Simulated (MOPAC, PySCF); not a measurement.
C3H2N2, SMILES `N#CCC#N`, neutral singlet in the gas phase. 

Cartesian coordinates (Å):
```xyz
7

N     -2.1818    -0.9869    -0.0137
C     -1.2160    -0.3668    -0.0065
C     -0.0038     0.4518     0.0028
C      1.2220    -0.3465     0.0020
N      2.1979    -0.9506     0.0016
H     -0.0061     1.1051    -0.8737
H     -0.0122     1.0940     0.8875
```
Charge 0, multiplicity 1.

All levels are single points at this geometry (B3LYP-D3(BJ)/def2-TZVP); Pople sets use spherical d functions. Orbital energies aren't observables, and empty levels follow the basis.

M06-2X/6-31G* in PySCF gives dipole (D) = 3.70.

Estimate the dipole (D) from each of these levels: B3LYP-D3(BJ)/def2-TZVP in PySCF; PBE-D3(BJ)/def2-TZVP in PySCF; B3LYP/3-21G in PySCF; B3LYP/6-311+G** in PySCF; AM1 in MOPAC.


```
level                            dipole (D)
-------------------------------  ----------
B3LYP-D3(BJ)/def2-TZVP in PySCF        3.85
PBE-D3(BJ)/def2-TZVP in PySCF          3.77
B3LYP/3-21G in PySCF                   3.53
B3LYP/6-311+G** in PySCF               3.89
AM1 in MOPAC                           2.82
```
